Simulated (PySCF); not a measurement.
Isomers of C9H7NS, one GFN2-xTB conformer each. Single-point energies are computed at PBE0/pcSseg-1 (PySCF, gas phase, no added dispersion term), electronic only.

Question: Rank them by PBE0/pcSseg-1 energy, lowest first (kJ/mol).
A. `[cH:1]1[cH:2][c:3](-[c:4]2[cH:5][cH:6][s:7][cH:8]2)[cH:9][cH:10][n:11]1` with C2–C3–C4–C5 149°
B. `[cH:1]1[cH:2][cH:3][c:4](-[c:5]2[cH:6][cH:7][cH:8][s:9]2)[n:10][cH:11]1` with C3–C4–C5–C6 180°
C. `[SH:1][c:2]1[cH:3][cH:4][c:5]2[cH:6][n:7][cH:8][cH:9][c:10]2[cH:11]1` with H–S1–C2–C3 180°

Answer: C (0.0), B (33.3), A (44.6).

As drawn, the lowest has an S–H bond, which the highest lacks. GFN2-xTB itself gives, in the same order: 0.0, 41.7, 50.8. Both levels put the same isomer lowest; measured from each level's own lowest isomer, the values differ by up to 8.4 kJ/mol (c1ccc(-c2cccs2)nc1: 41.7 against 33.3).

Which frontier levels, dipoles and rotational constants go with these structures?

```json
{"SMILES": "Sc1ccc2cnccc2c1", "HOMO (eV, PBE0/pcSseg-1)": "-6.61", "LUMO (eV)": "-1.67", "dipole (D)": "2.05", "A, B, C (MHz)": "2833, 591.9, 489.6"}
{"SMILES": "c1ccc(-c2cccs2)nc1", "HOMO (eV, PBE0/pcSseg-1)": "-6.40", "LUMO (eV)": "-1.50", "dipole (D)": "1.19", "A, B, C (MHz)": "2838, 632.7, 517.4"}
{"SMILES": "c1cc(-c2ccsc2)ccn1", "HOMO (eV, PBE0/pcSseg-1)": "-6.96", "LUMO (eV)": "-1.35", "dipole (D)": "2.43", "A, B, C (MHz)": "3304, 526.4, 463.1"}
```

As an exercise, what shares would exp(−E/RT) give at 2000 K from these electronic energies alone (no entropy, no degeneracies)?

RT = 16.629 kJ/mol: Sc1ccc2cnccc2c1 83.1 %, c1ccc(-c2cccs2)nc1 11.2 %, c1cc(-c2ccsc2)ccn1 5.7 %.

Time and hardware: 3 timed runs behind this (PBE0/pcSseg-1 NMR shielding; inputs of 18 atoms) took 37 to 68 s of wall time each, on one thread (processor not recorded).
